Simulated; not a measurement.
Compare A (`NB/N=C/O`) with its isomer B (`N=C(N)BO`).

Program: an electronic-structure code. Geometries: PBE0-D4/def2-TZVP. ΔE: electronic, gas phase. CBS: MP2 limit from def2 TZ/QZ plus the TZ coupled-cluster correction, frozen cores. This one scheme is used for every species. Functionals use def2-TZVPP. B3LYP here is the variant with VWN-RPA as its local correlation; programs differ in this. One conformer a species, not always the lowest.

A:

Z-matrix (Å, degrees):
```
N
B 1 1.392
H 1 1.004 2 123.5
H 1 1.006 2 121.7 3 -180.0
N 2 1.450 1 118.9 3 -180.0
H 2 1.205 1 119.0 3 0.0
C 5 1.260 2 118.1 1 179.9
O 7 1.332 5 123.1 2 180.0
H 7 1.095 5 126.4 2 0.0
H 8 0.969 7 106.2 5 -0.0
```

B:

Z-matrix (Å, degrees):
```
C
N 1 1.368
B 1 1.577 2 116.5
N 1 1.283 2 126.7 3 179.1
H 2 1.005 1 118.6 3 11.8
H 2 1.006 1 120.3 3 169.1
O 3 1.354 1 116.9 2 -5.5
H 3 1.195 1 121.3 2 175.1
H 4 1.024 1 111.8 2 1.9
H 7 0.960 3 113.8 1 -179.5
```

**Question.** Which is lower in electronic energy at CCSD(T)/CBS, and by how much? (Estimate.)

**Answer.** The calculation gave: A, by 14.0 kcal/mol.

**Question.** Give E(B) − E(A) in kcal/mol with B2PLYP, B3LYP-D4, HF/def2-TZVPP, PBE0-D4, ωB97M-V, CCSD/def2-TZVPP, PBE-D4. (Estimate.)

**Answer.** The calculation gave: B2PLYP 15.4, B3LYP-D4 15.2, HF/def2-TZVPP 17.1, PBE0-D4 15.4, ωB97M-V 15.5, CCSD/def2-TZVPP 14.7, PBE-D4 15.1. None reverses the order clearly.

Largest T1 diagnostic: 0.015.

In def2-TZVPP, CCSD(T) changes the Hartree–Fock value by −2.5 kcal/mol (the triples alone add −0.1 kcal/mol) and MP2 changes it by −2.1 kcal/mol.

Wall times of runs on species here (10 atoms): PBE-D4/def2-TZVPP single point (2 runs), 2.6 to 3.2 s each on 2 threads; B3LYP-D4/def2-TZVPP single point (2 runs), 4.2 to 5.5 s each on 2 threads; PBE0-D4/def2-TZVP relaxation (2 runs), 20 to 37 s each on 2 threads, plus one NVIDIA H100 GPU for one of the runs; PBE0-D4/def2-TZVP vibrational analysis, 2.7 min on 2 threads. They ran on AMD EPYC 7R13 or Arm Neoverse V1. The hosts and some GPUs were shared, and the program was a development build.
